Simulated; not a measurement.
The numbers below are computed, except where a source is named.
Po23+, 61 electrons, occupied as [Kr] 4d10 4f14 5s1. Level of theory: Dirac Kohn-Sham, OLYP, spin-unpolarised, spherical densities, finite nucleus; Fermi nuclear charge, rms radius 5.5628 fm (a radial shooting solver on a logarithmic mesh with Libxc functionals).

Normalised radial functions P(r) = r R(r) (large component), r in bohr:

| r | 4d3/2 |
|---|---|
| 0.001319 | 0.0002 |
| 0.001717 | 0.0003 |
| 0.002254 | 0.0006 |
| 0.002935 | 0.0011 |
| 0.003821 | 0.0020 |
| 0.004976 | 0.0037 |
| 0.006479 | 0.0070 |
| 0.008437 | 0.0132 |
| 0.01099 | 0.0250 |
| 0.01431 | 0.0468 |
| 0.01863 | 0.0862 |
| 0.02445 | 0.1570 |
| 0.03184 | 0.2700 |
| 0.04146 | 0.4397 |
| 0.05398 | 0.6638 |
| 0.07029 | 0.9022 |
| 0.09153 | 1.0526 |
| 0.1192 | 0.9552 |
| 0.1552 | 0.4700 |
| 0.2021 | -0.3722 |
| 0.2652 | -1.2865 |
| 0.3454 | -1.7576 |
| 0.4497 | -1.5953 |
| 0.5856 | -1.0136 |
| 0.7625 | -0.4352 |
| 0.9929 | -0.1165 |
| 1.293 | -0.0172 |
| 1.684 | -0.0012 |
| 2.192 | 0.0000 |

4d3/2: eigenvalue -1029.6 eV, 1 radial node at r = 0.181 bohr, <r> = 0.401 bohr, 90 % of the charge inside 0.593 bohr.

Timing: the run behind this took 0.17 s of wall time on one thread (processor not recorded).
